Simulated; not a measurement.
Values are calculated unless marked as measured or tabulated.
Correlation energies from several functionals, in hartree. Species: Ne9+ 1s1; Lr2+ [Rn] 5f14 7s1; Zn2+ [Ar] 3d10; In2+ [Kr] 4d10 5s1. Level of theory: non-relativistic Kohn-Sham, exchange-only LDA, spin-polarised, spherical densities, point nucleus (a radial shooting solver on a logarithmic mesh with Libxc functionals). Every spin shell is full or empty, so the densities are truly spherical. Functionals are evaluated on that one density, not self-consistently.

functional,Ne9+,Lr2+,Zn2+,In2+
PW92,-0.049787,-11.004,-2.5707,-4.5638
VWN5,-0.049709,-11.047,-2.5831,-4.5841
PZ,-0.050209,-11.018,-2.5663,-4.5613
Wigner,0,-5.4787,-1.5009,-2.5101
PBE,-0.0061531,-6.6277,-1.3567,-2.5376
LYP,0,-5.6491,-1.3719,-2.4145
PW91,-0.0092172,-7.0890,-1.4741,-2.7435
OP (B88),0,-5.5718,-1.3331,-2.3496
SCAN,0,-6.6982,-1.3639,-2.5302
r2SCAN,0,-6.7014,-1.3711,-2.5440

Run times: 4 timed runs behind this needed 0.07 to 0.53 s of wall time each, on one thread (processor not recorded).
